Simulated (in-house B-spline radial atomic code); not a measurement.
BHandHLYP excitations of Mc³⁺

Method: BHandHLYP. Computed with an all-electron radial atomic-structure program (B-spline basis): linear response of the closed shell [Rn] 5f14 6d10 7s2 with the functional's adiabatic kernel; scalar-relativistic (spin-free one-electron X2C), finite nucleus, no spin-orbit coupling, no double excitations, S, P, D and F terms only; shells from n = 5 respond. Only terms of natural parity with L up to 3 were computed.

The configuration is carried over from the isoelectronic series.

Spin-orbit coupling is strong here, so these LS terms don't match observed levels.

Command:
```bash
python run_td.py task.json out
```
Settings (radii: box in bohr, nucleus in fm):
```
Z                        115
electrons                112
configuration            [Rn] 5f14 6d10 7s2
hamiltonian              x2c
method                   bhandhlyp
box_radius               23.08
rms_radius               6.10357
intervals                71
```

Run time, properties included: 7.7 s on 1 thread of Arm Neoverse N1, on a shared host.

The lowest states, in the order of their Tamm-Dancoff energies; the method's threshold (minus the highest occupied level) is 45.36 eV. Labels give the largest channel, * marks a mixed state, and oscillator strengths are full-response dipole values. Semilocal kernels can invert the small singlet-triplet splittings of Rydberg terms. Energies in eV:

```tsv
state	full response	Tamm-Dancoff	oscillator strength
7s → 7p 3P	15.546	15.657	-
7s → 7p 1P	17.775	17.973	1.15
6d → 7p 3P	20.945	20.997	-
6d → 7p 3F	21.131	21.197	-
6d → 7p 1F	21.766	21.778	-
6d → 7p 1P	22.840	23.035	1.71
7s → 8s 3S	26.706	26.710	-
7s → 8s 1S	27.204	27.236	-
7s → 7d 3D	28.669	28.674	-
7s → 7d 1D	28.921	28.927	-
7s → 6f 3F	?	?	-
7s → 8p 3P	31.74	31.75	-
7s → 6f 1F	31.87	31.88	-
7s → 8p 1P	?	?	?
6d → 8s 3D	32.39	32.40	-
6d → 8s 1D	32.60	32.61	-
```

**Question.** Where does 7s → 6f 3F lie?

**Answer.** At 31.25 eV in full response, 31.28 eV in Tamm-Dancoff.

**Question.** Where does 7s → 8p 1P lie?

**Answer.** At 31.96 eV in full response, 31.98 eV in Tamm-Dancoff, oscillator strength 0.00103.

**Question.** How large is the singlet-triplet splitting of 7s → 7p (P terms) in Tamm-Dancoff?

**Answer.** 2.32 eV, from the unrounded values.

**Question.** What polarisabilities and dispersion coefficient does the method give?

**Answer.** Dipole 9.465 bohr³, quadrupole 23.46 bohr⁵, C6 79.17 hartree·bohr⁶ for two such species.
